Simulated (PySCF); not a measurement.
C2H5S, doublet, geometry from GFN2-xTB; CCSD/3-21G (PySCF).

This input is right and runs as meant.

Here is a job for PySCF.
```python
from pyscf import gto, scf, cc

mol = gto.Mole()
mol.atom = '''
    C     1.48255365    0.65932309   -0.01655837
    C    -0.03154429    0.78395239    0.00248490
    S    -0.84471660   -0.82371473    0.00823708
    H    -0.37104627    1.31200621    0.89543533
    H    -0.39297317    1.31674827   -0.87896880
    H     1.93395512    1.64948226   -0.01949031
    H     1.83064329    0.11841436    0.86042594
    H     1.80883038    0.12313177   -0.90475459
'''
mol.basis = '3-21g'
mol.spin = 1
mol.verbose = 4
mol.build()

mf = scf.UHF(mol)
mf.kernel()

mycc = cc.CCSD(mf)
mycc.kernel()
print('E(CCSD) = %.10f' % mycc.e_tot)
```

It converges to -474.02472 Eh.

Edit:
```diff
 '''
-mol.basis = '3-21g'
+mol.basis = '3-221g'
 mol.spin = 1
```

Q: What happens when this is run?

A: The basis name is misspelt as 3-221g. The program stops before any SCF cycle: `pyscf.lib.exceptions.BasisNotFoundError: 3-221g`.

Edit:
```diff
 mol.basis = '3-21g'
-mol.spin = 1
 mol.build()
```

Q: What happens when this is run?

A: spin was left out for an open shell. The program stops before any SCF cycle: `RuntimeError: Electron number 33 and spin 0 are not consistent`.

Edit:
```diff
 mycc = cc.CCSD(mf)
+mycc.max_cycle = 3
 mycc.kernel()
```

Q: What does the program do after this edit?

A: mycc.max_cycle is too small. The run doesn't converge: `UCCSD not converged`.

Edit:
```diff
 mol.spin = 1
+mol.max_memory = 4
 mol.build()
```

Q: Predict the outcome of the edited job.

A: max_memory was typed in GB, but PySCF reads MB. The program accepts it and gives the same energy as the correct input, -474.02472 Eh, so here the slip does no harm.
